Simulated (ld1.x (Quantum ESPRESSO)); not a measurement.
## Pseudopotential generation for Tm: PAW, PBE, scalar-relativistic.

```
Element                 : Tm
Generator               : ld1.x (Quantum ESPRESSO) 7.5
Type                    : PAW
Functional              : PBE
Relativity              : scalar-relativistic
Frozen core             : [Kr] 4d10
Valence charge          : 23
Reference configuration : 4f13 5s2 5p6 5d0 6s1.75 6p0.25
Partial waves           : 5s (bound): rcut 2.10, rcutus 2.35 bohr; 6s (bound): rcut 2.10, rcutus 2.35 bohr; 5p (bound): rcut 1.95, rcutus 2.05 bohr; 6p (bound): rcut 1.95, rcutus 2.05 bohr; 5d (bound, empty): rcut 2.80, rcutus 3.85 bohr; 5d channel at 1.45 Ry: rcut 2.80, rcutus 3.85 bohr; 4f (bound): rcut 0.80, rcutus 0.90 bohr; 4f channel at 3.7 Ry: rcut 0.80, rcutus 0.90 bohr
Local potential         : all-electron potential smoothed inside 1.30 bohr (lloc = -1)
Core correction         : a·sin(br)/r model core, default radius (core density twice the valence density)
Augmentation charge     : BESSEL, radius 0.80 bohr
```

Results:

| Quantity | Value |
| --- | --- |
| Configuration tests | test run stopped at test 2 of 7 (negative rho) |
| Lowest eigenvalue of the overlap operator | -0.07 (s channel); it is negative, so in a basis up to 400 Ry S is not positive definite and the file is unfit for use |

The ghost test of this file was not conclusive. Its overlap operator is not positive definite in a basis up to 400 Ry (lowest eigenvalue s -0.07), so the file is unfit for use: the generalised eigenproblem breaks down once the basis is large enough, and its test numbers describe a broken file.

Generation and tests took about 3 s on one core of a shared server CPU.
